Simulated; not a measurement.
CH6AlFSi2 (`[F][Al]1[SiH2]C[SiH2]1`). Total charge 0; spin multiplicity 1.

Cartesian coordinates in Å:
```
F 3.220 0.023 1.480
Al 1.749 0.070 0.735
Si -0.418 1.204 0.863
C -1.055 -0.260 -0.184
Si 0.467 -1.045 -1.029
H -1.227 1.454 2.089
H -0.441 2.454 0.045
H -1.477 -1.003 0.502
H -1.838 0.026 -0.891
H 0.685 -0.410 -2.362
H 0.334 -2.513 -1.247
```

Problem. Give the diagnostics of a CCSD(T)/def2-TZVPP run (frozen core). (Estimate.)

Solution. The calculation gave: T1 = 0.0141, largest single amplitude 0.022, largest double 0.036, (T) share of the correlation energy 3.7 %, 10 CCSD cycles. The RHF solution is stable towards an unrestricted one. T1 lies under the customary mark of 0.02 for closed shells.
